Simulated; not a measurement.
The zirconium ion Zr3+, configuration [Ar] 3d10 4s2 4p4 4d3 (not the ground configuration).

Calculated with a radial shooting solver on a logarithmic mesh with Libxc functionals: Dirac Kohn-Sham, PBEsol, spin-unpolarised, spherical densities, finite nucleus; open shells fill j = l - 1/2 first; Fermi nuclear charge, rms radius 4.2694 fm.

Energy parts (eV):
total: -97771.606
kinetic: 101033.597
electron-nucleus: -234820.499
Hartree: 39035.069
exchange-correlation: -3019.773

Orbitals (lengths in bohr, moments of r in powers of bohr):
| orbital | occ. | eigenvalue (eV) | <1/r> | small-component weight |
|---|---|---|---|---|
| 1s1/2 | 2 | -17840.81 | 41.24 | 2.12e-02 |
| 2s1/2 | 2 | -2501.110 | 9.337 | 4.30e-03 |
| 2p1/2 | 2 | -2293.070 | 9.313 | 4.31e-03 |
| 2p3/2 | 4 | -2207.267 | 8.911 | 4.18e-03 |
| 3s1/2 | 2 | -437.9556 | 3.160 | 1.12e-03 |
| 3p1/2 | 2 | -360.4596 | 3.056 | 1.07e-03 |
| 3p3/2 | 4 | -346.7784 | 2.960 | 1.03e-03 |
| 3d3/2 | 4 | -209.9428 | 2.758 | 9.18e-04 |
| 3d5/2 | 6 | -207.4398 | 2.733 | 9.08e-04 |
| 4s1/2 | 2 | -85.3836 | 1.144 | 2.47e-04 |
| 4p1/2 | 2 | -63.9530 | 1.033 | 2.08e-04 |
| 4p3/2 | 2 | -62.0191 | 1.007 | 2.01e-04 |
| 4d3/2 | 3 | -30.7660 | 0.7489 | 1.20e-04 |
| 4d5/2 | 0 | -30.5554 | 0.7438 | 1.18e-04 |

The highest occupied level is 4d3/2 at -30.766 eV. Summed over all electrons, <r^2> = 26.44 bohr^2, which gives a Langevin (diamagnetic) susceptibility term of -20.9 x 10^-6 cm^3/mol. The density falls to 0.001 e/bohr^3 at r = 3.45 bohr. The electron density at the nucleus is 7.462e+04 e/bohr^3.

Time and hardware: the calculation behind this took 0.14 s on one thread (processor not recorded).
